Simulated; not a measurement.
Cm+, configuration [Rn] 5f8 6d1 (not the ground configuration). All-electron calculation, Dirac Kohn-Sham, PBE, spin-unpolarised, spherical densities, point nucleus; open shells are shared between the two j in proportion to 2j + 1. Program: a radial shooting solver on a logarithmic mesh with Libxc functionals.

X-ray form factor f0, the Fourier transform of the density (f0(0) = 95):

| sin(theta)/lambda (1/angstrom) | f0 (electrons) |
|---|---|
| 0.05 | 93.773 |
| 0.1 | 90.551 |
| 0.15 | 86.192 |
| 0.2 | 81.392 |
| 0.25 | 76.601 |
| 0.3 | 72.081 |
| 0.4 | 64.210 |
| 0.5 | 57.785 |
| 0.6 | 52.427 |
| 0.8 | 43.889 |
| 1 | 37.421 |
| 1.25 | 31.187 |
| 1.5 | 26.187 |
| 2 | 18.991 |

Run time: the calculation behind this took 0.23 s (wall time) on one thread (processor not recorded).
